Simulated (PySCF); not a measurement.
Computed IR spectrum (relative IR intensity) of a molecule C4H6BFO. Coordinates come from a B3LYP-D3(BJ)/def2-SVP optimisation. One conformer was computed; it need not be the lowest. Level of theory: B3LYP-D3(BJ)/def2-SVP in PySCF 2.14.0. No scaling factor is applied to the harmonic values.

| ν (cm⁻¹) | relative intensity |
|---|---|
| 676 | 22 |
| 730 | 2.1 |
| 861 | 6.1 |
| 881 | 3.0 |
| 964 | 4.2 |
| 1028 | 3.7 |
| 1104 | 23 |
| 1152 | 3.5 |
| 1187 | 4.2 |
| 1237 | 7.0 |
| 1343 | 51 |
| 1400 | 19 |
| 1411 | 9.0 |
| 1418 | 100 |
| 1455 | 31 |
| 1513 | 79 |
| 1742 | 2.7 |
| 3012 | 28 |
| 3034 | 3.7 |
| 3040 | 9.1 |
| 3146 | 3.7 |
| 3170 | 7.5 |

**Question.** Which molecule gave these data?
A) FB1CC=CCO1
B) C#CB(CF)OC
C) C=CB1OC[C@H]1F
D) C#CCCB(O)F

**Answer.** A, FB1CC=CCO1
